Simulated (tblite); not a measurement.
Method: GFN2-xTB as coded in tblite; computed harmonic values from a numerical Hessian at the method's own geometry, unscaled. Against measured fundamentals such values can be off by several per cent, at times by over 20. Modes of hydrogen on silicon can be 10 to 20 % off. One conformer each. Thermal functions are those of the rigid rotor and harmonic oscillator, without mixing of conformers.

Question: Order these by their heat capacity Cp at 298.15 K, highest first (J/(mol K)).
A. `C#C[C@@H]1C(F)=C[C@@H]1CC`
B. `C=CC[Si]1(O)OCCO1`
C. `CC[C@@H](C)CS[SiH3]`
D. `COC(OC)[SiH2]C=C=O`
E. `CC[C@H](C)S[SiH2]C`

Answer: D (184.6), E (176.0), C (171.5), B (167.7), A (153.2).

```tsv
SMILES	atoms	mass (u)	symmetry number	modes under 300 cm⁻¹	ZPE (kJ/mol)	S translation (J/(mol K))	S rotation	S vibration	S	Cp
COC(OC)[SiH2]C=C=O	19	146.04	1	10	364.3	171.0	124.6	168.8	464.4	184.6
CC[C@H](C)S[SiH2]C	21	134.06	1	9	461.0	169.9	123.0	155.9	448.8	176.0
CC[C@@H](C)CS[SiH3]	21	134.06	1	9	459.8	169.9	123.0	140.3	433.2	171.5
C=CC[Si]1(O)OCCO1	19	146.04	1	9	386.8	171.0	122.9	143.0	436.9	167.7
C#C[C@@H]1C(F)=C[C@@H]1CC	18	124.07	1	6	373.7	169.0	122.3	107.0	398.3	153.2
```

Entropies and Cp are for 298.15 K and 1 bar.

Timing: 5 timed runs behind this (GFN2-xTB harmonic vibrations; inputs of 18 to 21 atoms) needed 0.69 to 2.7 s of wall time each (median 1.3 s), on one thread of various Arm Neoverse and Intel Xeon processors. The hosts were shared with other jobs.
